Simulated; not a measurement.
Species: Re IV. Configuration: [Xe] 4f14 5d4 (the NIST ground configuration).

Method: Dirac Kohn-Sham, PBEsol, spin-unpolarised, spherical densities, point nucleus; open shells are shared between the two j in proportion to 2j + 1; speed of light set to 13703.6 atomic units (100 times the physical value, a model run); computed with a radial shooting solver on a logarithmic mesh with Libxc functionals.

Energy parts (eV):
part                       energy
total                  -429455.66
kinetic                 429340.84
electron-nucleus      -1020716.68
Hartree                 170315.92
exchange-correlation     -8395.75

Orbitals (lengths in bohr, moments of r in powers of bohr; r(max) is where P^2 peaks):
orbital,occ.,eigenvalue (eV),r(max),small-component weight
1s1/2,2,-65572.92,0.01340,7.38e-06
2s1/2,2,-10838.08,0.07298,1.62e-06
2p1/2,2,-10397.41,0.05664,1.63e-06
2p3/2,4,-10397.29,0.05664,1.63e-06
3s1/2,2,-2510.381,0.2003,5.39e-07
3p1/2,2,-2305.233,0.1886,5.34e-07
3p3/2,4,-2305.208,0.1886,5.34e-07
3d3/2,4,-1922.372,0.1487,5.24e-07
3d5/2,6,-1922.365,0.1487,5.24e-07
4s1/2,2,-532.0280,0.4499,1.74e-07
4p1/2,2,-445.7709,0.4504,1.66e-07
4p3/2,4,-445.7651,0.4504,1.66e-07
4d3/2,4,-288.2111,0.4459,1.47e-07
4d5/2,6,-288.2098,0.4459,1.47e-07
5s1/2,2,-98.5853,1.025,3.91e-08
4f5/2,6,-81.3580,0.4101,1.09e-07
4f7/2,8,-81.3578,0.4101,1.09e-07
5p1/2,2,-72.8910,1.098,3.25e-08
5p3/2,4,-72.8902,1.098,3.25e-08
5d3/2,1.6,-33.9883,1.360,1.82e-08
5d5/2,2.4,-33.9882,1.360,1.82e-08

The highest occupied level is 5d5/2 at -33.988 eV. The density falls to 0.001 e/bohr^3 at r = 3.38 bohr.

Cost: the run behind this needed 0.17 s on one thread (processor not recorded).
